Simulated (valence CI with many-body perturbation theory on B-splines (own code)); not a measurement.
Results of a calculation; reference values are marked as such.
## Bh102+: what the settings do

Level of theory: relativistic CI+MBPT: three valence electrons over a frozen Dirac-Fock core [He], a basis of 6 s, 6 p, 5 d, 3 f, 1 g functions for each j, with the one-electron correlation potential Σ1, the two-electron term Σ2, the three-electron term Σ3, Breit, model QED; selected CI, second order for the rest, scaled by the run's own slope (own B-spline code, finite nucleus).

No measured spectrum was set against this ion. As an estimate, large intervals hold to a few tenths of a per cent, small ones and those within an open d or f shell to about a per cent.

The reference run has the lowest level (2s^2 2p1/2) J=1/2 and an ionisation energy of 46871.0 eV. Its largest variational space holds 3090 state functions.

Levels are named by their leading jj configuration (3d3/2^4 stands for four electrons in 3d with j = 3/2), which in mixed levels can hold well under half, so a name can repeat and another be missing. Letters in brackets count levels of one name in rising energy.

Changed runs:
A. Davidson tolerance 2e-05 → 0.001
B. scale of Σ1 1 → 1.1
C. averaging of valence orbitals over low configurations on → off; Breit term on → off; QED terms on → off
D. scale of Σ1 1 → -1 (bad on purpose)

Excitation energies of the reference run in × 10³ cm⁻¹, and shifts in cm⁻¹:

| Level | Reference | A | B | C | D |
| --- | --- | --- | --- | --- | --- |
| (2s 2p1/2^2) J=1/2 | 4126.2 | 0 | -681 | -138940 | +13625 |
| (2s^2 2p3/2) J=3/2 | 71637 | 0 | +669 | +846429 | -13382 |
| (2s 2p1/2 2p3/2) J=3/2 [a] | 74417 | 0 | -4.4 | +812469 | +87 |
| (2s 2p1/2 2p3/2) J=5/2 | 74724 | 0 | -6.0 | +1134013 | +120 |
| (2s 2p1/2 2p3/2) J=3/2 [b] | 75848 | 0 | -5.0 | +940118 | +100 |
| (2s 2p1/2 2p3/2) J=1/2 | 75887 | 0 | -5.2 | +806128 | +105 |
| (2p1/2^2 2p3/2) J=3/2 | 80005 | 0 | -673 | +744712 | +13460 |
| (2s 2p3/2^2) J=5/2 | 146276 | 0 | +680 | +1829423 | -13593 |
| (2s 2p3/2^2) J=1/2 | 147814 | 0 | +681 | +1530654 | -13617 |
| (2s 2p3/2^2) J=3/2 | 147831 | 0 | +680 | +1684049 | -13603 |
| (2p1/2 2p3/2^2) J=3/2 | 150881 | 0 | -9.4 | +1678988 | +188 |
| (2p1/2 2p3/2^2) J=5/2 | 150991 | 0 | -10 | +1941470 | +199 |
| Ionisation energy (eV) | 46871.0 | 0 | +0.11 | +155.2 | -2.2 |

No effect on these energies: A.

Cost: 5 timed runs behind this needed 3.2 to 3.7 s of wall time each (median 3.3 s), on one thread of Intel Xeon 6975P-C (Granite Rapids). The hosts were shared with other jobs, which can slow a run.
